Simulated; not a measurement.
The lanthanum ion La4+, configuration [Kr] 4d10 5s2 5p4 4f1 (not the ground configuration).

Calculated with a radial shooting solver on a logarithmic mesh with Libxc functionals: Dirac Kohn-Sham, BLYP, spin-unpolarised, spherical densities, finite nucleus; open shells are shared between the two j in proportion to 2j + 1; Fermi nuclear charge, rms radius 4.855 fm.

Energy parts (eV):
part                      energy
total                 -231135.19
kinetic                247342.17
electron-nucleus      -560565.75
Hartree                 87632.90
exchange-correlation    -5544.51

Orbitals (lengths in bohr, moments of r in powers of bohr):
orbital,occ.,eigenvalue (eV),<r^2>
1s1/2,2,-38755.05,0.0008537
2s1/2,2,-6194.805,0.01356
2p1/2,2,-5845.166,0.009956
2p3/2,4,-5431.790,0.01122
3s1/2,2,-1349.338,0.09284
3p1/2,2,-1201.808,0.08766
3p3/2,4,-1121.225,0.09530
3d3/2,4,-862.6015,0.07840
3d5/2,6,-845.3475,0.08058
4s1/2,2,-297.8299,0.4850
4p1/2,2,-243.6273,0.5204
4p3/2,4,-226.5724,0.5631
4d3/2,4,-137.7777,0.6813
4d5/2,6,-134.8356,0.6987
4f5/2,0.428571,-37.2367,1.621
4f7/2,0.571429,-36.9617,1.646
5s1/2,2,-72.4045,2.632
5p1/2,1.33333,-57.2160,3.216
5p3/2,2.66667,-54.4811,3.468
5d3/2,0,-33.3346,5.794
5d5/2,0,-32.9976,5.910
6s1/2,0,-28.5264,11.49

The highest occupied level is 4f7/2 at -36.962 eV. The electron density at the nucleus is 3.518e+05 e/bohr^3. Summed over all electrons, <r^2> = 33.25 bohr^2, which gives a Langevin (diamagnetic) susceptibility term of -26.3 x 10^-6 cm^3/mol.

The run behind this needed 0.14 s (wall time) on one thread (processor not recorded).
